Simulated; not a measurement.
Values are calculated unless marked as measured or tabulated.
Li III, 1 electrons, occupied as 1s0.75 2s0.25 (fractional occupations, a model configuration).

Code: a radial shooting solver on a logarithmic mesh with Libxc functionals. Model: scalar-relativistic Kohn-Sham, PBE, spin-unpolarised, spherical densities, point nucleus; without spin polarisation the odd electron is poorly described.

Energy parts (eV):
total: -97.800
kinetic: 97.516
electron-nucleus: -196.924
Hartree: 17.517
exchange-correlation: -15.909

Orbitals (lengths in bohr, moments of r in powers of bohr; r(90%) holds 90 % of the orbital's charge):
orbital  occ.  eigenvalue (eV)  r(90%)
1s       0.75        -105.4715   0.900
2s       0.25         -21.5199    3.38

The highest occupied level is 2s at -21.520 eV. The density falls to 0.001 e/bohr^3 at r = 2.64 bohr.

Run on one thread of a shared host, so times are rough (Arm Neoverse N1): 0.05 s of CPU time, 0.05 s wall, 13 iterations on 2476 mesh points.
